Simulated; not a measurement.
Results of a calculation; reference values are marked as such.
All-electron atom: Pa II in [Rn] 6d2 7s2 (not the ground configuration).

Code: a radial shooting solver on a logarithmic mesh with Libxc functionals. Model: scalar-relativistic Kohn-Sham, LDA (Slater exchange, Perdew-Wang correlation), spin-polarised, spherical densities, point nucleus; open shells are filled with parallel spins first (spin-orbit coupling, left out, can overturn this in heavy ions).

Energy parts (eV):
| part | energy |
|---|---|
| total | -739927.85 |
| kinetic | 867153.48 |
| electron-nucleus | -1869452.80 |
| Hartree | 274573.53 |
| exchange-correlation | -12202.06 |

Orbitals (lengths in bohr, moments of r in powers of bohr; r(90%) holds 90 % of the orbital's charge):
orbital	occ.	eigenvalue (eV)	r(90%)
1s down	1	-112987.0	0.0257
1s up	1	-112987.0	0.0257
2s up	1	-21052.36	0.0909
2s down	1	-21052.32	0.0909
2p up	3	-17553.75	0.0886
2p down	3	-17553.72	0.0886
3s up	1	-5307.799	0.221
3s down	1	-5307.779	0.221
3p up	3	-4334.493	0.231
3p down	3	-4334.472	0.231
3d up	5	-3477.243	0.217
3d down	5	-3477.214	0.217
4s up	1	-1354.546	0.466
4s down	1	-1354.511	0.466
4p up	3	-1036.549	0.507
4p down	3	-1036.513	0.507
4d up	5	-712.4170	0.539
4d down	5	-712.3759	0.539
4f up	7	-366.9031	0.562
4f down	7	-366.8600	0.562
5s up	1	-312.1629	0.961
5s down	1	-312.0563	0.961
5p up	3	-214.0529	1.09
5p down	3	-213.9475	1.09
5d up	5	-109.7453	1.31
5d down	5	-109.6266	1.31
6s up	1	-59.4180	2.08
6s down	1	-58.9511	2.07
6p up	3	-34.5383	2.55
6p down	3	-33.8095	2.54
7s up	1	-11.3021	4.97
6d up	2	-11.2887	3.93
7s down	1	-10.6263	5.10
6d down	0	-10.3835	4.02

The highest occupied level is 7s down at -10.626 eV. Spin moment in Bohr magnetons: 2. The density falls to 0.001 e/bohr^3 at r = 5.01 bohr.

Cost: the run behind this took 0.34 s of wall time on one thread (processor not recorded).
